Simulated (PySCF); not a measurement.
**Spin-rotation constants: CH$_{12}$B$_{4}$**

Geometry:
```
atom   x (Å)   y (Å)   z (Å)
  B1  -0.368   1.327   1.210
  B2  -0.871  -0.643   0.642
  B3  -1.153  -0.217  -1.407
  B4   0.502  -0.095  -0.094
  H5   0.143   1.453   2.261
  H6  -1.100  -1.605   1.277
  H7  -1.173  -1.141  -2.134
  C8   1.997  -0.676  -0.202
  H9   2.001  -1.661  -0.664
 H10   2.443  -0.793   0.784
 H11   2.675  -0.050  -0.784
 H12  -1.275   0.375   1.348
 H13   0.589   1.156   0.336
 H14  -1.770  -0.597  -0.302
 H15   0.090   0.178  -1.323
 H16  -0.986   2.238   0.788
 H17  -1.742   0.750  -1.735
```

Theory: PySCF 2.14.0, GIAO PBE0/def2-SVP magnetisability, rotational g tensor and spin-rotation constants, non-relativistic, gas phase. Geometry: GFN2-xTB.

**Question.** Give the nuclear spin-rotation constants along the inertial axes (H = +C I·J) beside the isotropic shieldings.

**Answer.** Rotational constants 4.8115, 3.7146, 2.6929 GHz. A star marks the isotopologue with that one atom substituted, in its own axes.
```
atom  isotope  Caa (kHz)  Cbb (kHz)  Ccc (kHz)  mean (kHz)  σ (ppm)
  B1      11B      0.678      0.522      0.374       0.524    130.2
  B2      11B      0.635      0.305      0.339       0.427    144.1
  B3      11B      0.676      0.522      0.374       0.524    130.3
  B4      11B      0.667      0.425      0.462       0.518    129.5
  H5       1H     -0.428      0.003     -0.236      -0.220     29.6
  H6       1H     -0.464     -0.374      0.078      -0.253     29.0
  H7       1H     -0.426      0.002     -0.236      -0.220     29.6
  H9       1H     -0.470     -0.119     -0.227      -0.272     31.3
 H10       1H     -0.470     -0.114     -0.231      -0.272     31.3
 H11       1H     -0.386     -0.406     -0.037      -0.276     30.8
 H12       1H     -0.589     -0.327     -0.258      -0.391     35.3
 H13       1H     -0.422     -0.292     -0.318      -0.344     34.1
 H14       1H     -0.590     -0.327     -0.258      -0.392     35.3
 H15       1H     -0.425     -0.290     -0.318      -0.344     34.2
 H16       1H     -0.201     -0.357     -0.103      -0.220     29.6
 H17       1H     -0.201     -0.357     -0.103      -0.220     29.6
  C8     13C*      0.511      0.287      0.257       0.352    199.5
```
For the geometry as given, no vibrational averaging.

Timing: the PySCF run behind this (17 atoms in its input) needed 11 s of wall time on one thread of Arm Neoverse V2, with a peak memory of 0.55 GiB. The host was shared, so the time is rough.
